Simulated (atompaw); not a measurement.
## Pseudopotential generation for antimony (Sb): PAW (atompaw), PBE, scalar-relativistic.

The input file (atompaw 4.2.0.5):

```
Sb 51
GGA-PBE scalarrelativistic loggrid 1500 logderivrange -4 5 226
5 5 4 0 0 0
5 1 2
0 0 0
c
c
c
c
v
c
c
c
v
c
c
2
1.65 1.55 1.10 1.10
y
-0.75
n
y
0.4
n
y
-0.05
y
1
n
custom rrkj vanderbiltortho besselshape
3 0.5 troulliermartins
1.65
1.65
1.65
1.65
1.65
1.65
PWSCFOUT
UPFDX 0.0125d0 UPFXMIN -7.d0 UPFZMESH 51.d0
END
```

Command:

```bash
atompaw < Sb.input > Sb.log
```

The program printed (summary file):

```
[... start of the log left out ...]
   Valence                  :     -346.76938745461223

 PAW parameters:
       lmax =            2
         rc =    1.6582154166962007
        irc =         1055
   rc_shape =    1.5601185632443892
    rc_vloc =    1.1010840241288640
    rc_core =    1.1010840241288640
   Vloc: Norm-conserving Troullier-Martins with l= 3;e=   5.0000E-01
   Projector type: RRKJ pseudization + Vanderbilt ortho.
   Bessel compensation charge shape zeroed at   1.5601E+00

 Number of basis functions     6
 No.   n  nodes  l      Energy         Cp coeff         Occ
  1    5    4    0   -0.1516941E+01  0.3868601E+03  0.2000000E+01
  2  999    5    0   -0.7500000E+00  0.1698315E+03  0.0000000E+00
  3    5    3    1   -0.8814908E+00  0.1608713E+03  0.2000000E+01
  4  999    4    1    0.4000000E+00  0.3431818E+02  0.0000000E+00
  5  999    2    2   -0.5000000E-01 -0.7667125E+01  0.0000000E+00
  6  999    3    2    0.1000000E+01 -0.7682994E+01  0.0000000E+00

 Eigenvalues of overlap operator (in the basis of projectors):
    1       -1.53818145E+00
    2        2.49941746E+00
    3        5.47317736E+00
    4        1.85027272E+03
    5        3.46074942E+04
    6        5.30970712E+04

The overlap operator has at least one negative eigenvalue!
It might be not positive definite...
Program is stopping.
This probably means that your projectors are too similar
or that your PAW basis is incomplete.
Advice: try to change your input parameters (f.i. : reference energies).
```

The run stopped because the overlap operator built from these waves and projectors is not positive definite.

The run took about 1.4 s on one core of a shared server CPU.
